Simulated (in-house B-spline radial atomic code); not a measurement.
Ionisation energies along the 94-electron series, configuration 1s2 2s2 2p6 3s2 3p6 3d10 4s2 4p6 4d10 4f14 5s2 5p6 5d10 5f5/2(6) 5f7/2(2) 6s2 6p6, as differences of self-consistent energies. Dirac energy differences include first-order Breit, QED and recoil terms. NIST's values go from ground level to ground level; the uncertainty of those that are theory runs from under 0.1 % in few-electron ions to several per cent in heavy many-electron ones. Computed with a B-spline radial code for spherical atoms: Dirac-Hartree-Fock, jj configuration that fills j = l - 1/2 first, finite nuclei.

A number in brackets counts the electrons of a j subshell.

```json
{"ion": "Cm2+", "configuration after": "[Rn] 5f5/2(6) 5f7/2(1)", "ionisation energy (eV)": "18.57", "IE/(q+1)² (eV)": "2.0632", "-ε less Coulomb ΔSCF (eV)": "2.6555", "Breit and QED recoil part (eV)": "0.1401", "tabulated value (eV)": "20.1", "tabulated kind": "semi-empirical", "computed minus tabulated (eV)": "-1.53"}
{"ion": "Bk3+", "configuration after": "[Rn] 5f5/2(6) 5f7/2(1)", "ionisation energy (eV)": "34.56", "IE/(q+1)² (eV)": "2.1603", "-ε less Coulomb ΔSCF (eV)": "2.5816", "Breit and QED recoil part (eV)": "0.1702", "tabulated value (eV)": "36", "tabulated kind": "semi-empirical", "computed minus tabulated (eV)": "-1.44"}
{"ion": "Cf4+", "configuration after": "[Rn] 5f5/2(6) 5f7/2(1)", "ionisation energy (eV)": "?", "IE/(q+1)² (eV)": "?", "-ε less Coulomb ΔSCF (eV)": "?", "Breit and QED recoil part (eV)": "?", "tabulated value (eV)": "?", "tabulated kind": "tabulated theory", "computed minus tabulated (eV)": "?"}
{"ion": "Es5+", "configuration after": "[Rn] 5f5/2(6) 5f7/2(1)", "ionisation energy (eV)": "72.15", "IE/(q+1)² (eV)": "2.0042", "-ε less Coulomb ΔSCF (eV)": "2.4907", "Breit and QED recoil part (eV)": "0.21465", "tabulated value (eV)": "71", "tabulated kind": "tabulated theory", "computed minus tabulated (eV)": "1.15"}
{"ion": "Fm6+", "configuration after": "[Rn] 5f5/2(6) 5f7/2(1)", "ionisation energy (eV)": "93.39", "IE/(q+1)² (eV)": "1.9059", "-ε less Coulomb ΔSCF (eV)": "2.4601", "Breit and QED recoil part (eV)": "0.23279", "tabulated value (eV)": "93", "tabulated kind": "tabulated theory", "computed minus tabulated (eV)": "0.39"}
{"ion": "Md7+", "configuration after": "[Rn] 5f5/2(6) 5f7/2(1)", "ionisation energy (eV)": "116.11", "IE/(q+1)² (eV)": "1.8143", "-ε less Coulomb ΔSCF (eV)": "2.4356", "Breit and QED recoil part (eV)": "0.24916", "tabulated value (eV)": "115.1", "tabulated kind": "tabulated theory", "computed minus tabulated (eV)": "1.01"}
{"ion": "No8+", "configuration after": "[Rn] 5f5/2(6) 5f7/2(1)", "ionisation energy (eV)": "140.26", "IE/(q+1)² (eV)": "1.7316", "-ε less Coulomb ΔSCF (eV)": "-", "Breit and QED recoil part (eV)": "0.26412", "tabulated value (eV)": "140", "tabulated kind": "tabulated theory", "computed minus tabulated (eV)": "0.26"}
{"ion": "Lr9+", "configuration after": "[Rn] 5f5/2(6) 5f7/2(1)", "ionisation energy (eV)": "165.79", "IE/(q+1)² (eV)": "1.6579", "-ε less Coulomb ΔSCF (eV)": "-", "Breit and QED recoil part (eV)": "0.27783", "tabulated value (eV)": "165", "tabulated kind": "tabulated theory", "computed minus tabulated (eV)": "0.79"}
{"ion": "Rf10+", "configuration after": "[Rn] 5f5/2(6) 5f7/2(1)", "ionisation energy (eV)": "?", "IE/(q+1)² (eV)": "?", "-ε less Coulomb ΔSCF (eV)": "?", "Breit and QED recoil part (eV)": "?", "tabulated value (eV)": "?", "tabulated kind": "tabulated theory", "computed minus tabulated (eV)": "?"}
{"ion": "Db11+", "configuration after": "[Rn] 5f5/2(6) 5f7/2(1)", "ionisation energy (eV)": "220.81", "IE/(q+1)² (eV)": "1.5334", "-ε less Coulomb ΔSCF (eV)": "-", "Breit and QED recoil part (eV)": "0.30208", "tabulated value (eV)": "220.9", "tabulated kind": "tabulated theory", "computed minus tabulated (eV)": "-0.09"}
{"ion": "Sg12+", "configuration after": "[Rn] 5f5/2(6) 5f7/2(1)", "ionisation energy (eV)": "?", "IE/(q+1)² (eV)": "?", "-ε less Coulomb ΔSCF (eV)": "?", "Breit and QED recoil part (eV)": "?", "tabulated value (eV)": "?", "tabulated kind": "tabulated theory", "computed minus tabulated (eV)": "?"}
{"ion": "Bh13+", "configuration after": "[Rn] 5f5/2(6) 5f7/2(1)", "ionisation energy (eV)": "280.92", "IE/(q+1)² (eV)": "1.4333", "-ε less Coulomb ΔSCF (eV)": "-", "Breit and QED recoil part (eV)": "0.32251", "tabulated value (eV)": "281", "tabulated kind": "tabulated theory", "computed minus tabulated (eV)": "-0.08"}
```

**Question.** Fill in the row of Cf4+.

**Answer.** ionisation energy (eV): 52.50; IE/(q+1)² (eV): 2.1; -ε less Coulomb ΔSCF (eV): 2.5298; Breit and QED recoil part (eV): 0.19416; tabulated value (eV): 51.9; computed minus tabulated (eV): 0.60.

**Question.** Fill in the row of Rf10+.

**Answer.** ionisation energy (eV): 192.65; IE/(q+1)² (eV): 1.5921; Breit and QED recoil part (eV): 0.29046; tabulated value (eV): 193; computed minus tabulated (eV): -0.35.

**Question.** Fill in the row of Sg12+.

**Answer.** ionisation energy (eV): 250.24; IE/(q+1)² (eV): 1.4807; Breit and QED recoil part (eV): 0.31275; tabulated value (eV): 251; computed minus tabulated (eV): -0.76.

Cost: 24 timed runs behind this took 1.2 to 2.6 s of wall time each (median 1.6 s), on one thread (processor not recorded).
